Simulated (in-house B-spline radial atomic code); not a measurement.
Configurations of the astatine ion At⁷⁺, with energies counted from [Xe] 4f14 5d10. All numbers are computed (Dirac-Hartree-Fock, average of configuration; Fermi nucleus of rms radius 5.53912 fm) with a radial B-spline atomic code at the basis-set limit, not measured. Energies include first-order Breit, QED and recoil terms.

Occupations are held fixed; configurations that lie above the ionisation limit could autoionise.

```json
{"configuration": "[Xe] 4f14 (5d3/2)3 (5d5/2)6 (6f7/2)1", "E - E(ref) (eV)": "95.106", "highest orbital": "6f7/2", "its <r> (bohr)": "3.44"}
{"configuration": "[Xe] 4f14 (5d3/2)4 (5d5/2)5 (8d3/2)1", "E - E(ref) (eV)": "104.85", "highest orbital": "8d3/2", "its <r> (bohr)": "6.151"}
{"configuration": "[Kr] 4d10 4f14 5s2 (5p1/2)2 (5p3/2)3 5d10 9s1", "E - E(ref) (eV)": "188.26", "highest orbital": "9s1/2", "its <r> (bohr)": "6.868"}
{"configuration": "[Kr] 4d10 4f14 5s2 (5p1/2)2 (5p3/2)3 5d10 (8f7/2)1", "E - E(ref) (eV)": "192.95", "highest orbital": "8f7/2", "its <r> (bohr)": "7.776"}
{"configuration": "[Kr] 4d10 4f14 5s2 (5p1/2)1 (5p3/2)4 5d10 (6g7/2)1", "E - E(ref) (eV)": "217.57", "highest orbital": "6g7/2", "its <r> (bohr)": "5.292"}
{"configuration": "[Xe] (4f5/2)6 (4f7/2)7 5d10 9s1", "E - E(ref) (eV)": "272.64", "highest orbital": "9s1/2", "its <r> (bohr)": "6.849"}
```

Question: Order these further configurations by energy, lowest first.
A. [Xe] (4f5/2)6 (4f7/2)7 5d10 (8g9/2)1
B. [Xe] 4f14 (5d3/2)4 (5d5/2)5 (8p3/2)1
C. [Xe] (4f5/2)5 (4f7/2)8 5d10 (6p3/2)1
D. [Xe] 4f14 (5d3/2)3 (5d5/2)6 (8g7/2)1
E. [Kr] 4d10 4f14 5s2 (5p1/2)1 (5p3/2)4 5d10 (9g9/2)1

Answer: B (100.04 eV), D (120.42 eV), C (222.3 eV), E (231.26 eV), A (282.73 eV).

Question: How far above the reference does [Xe] (4f5/2)5 (4f7/2)8 5d10 (7g9/2)1 lie?

Answer: 284.74 eV; its least bound orbital is 7g9/2 with <r> = 7.669 bohr.

Question: How far above the reference does [Xe] (4f5/2)6 (4f7/2)7 5d10 (5g9/2)1 lie?

Answer: 261.28 eV; its least bound orbital is 5g9/2 with <r> = 3.31 bohr.

Run times: 14 timed runs behind this took 1.1 to 1.6 s of wall time each (median 1.3 s), on one thread (processor not recorded).
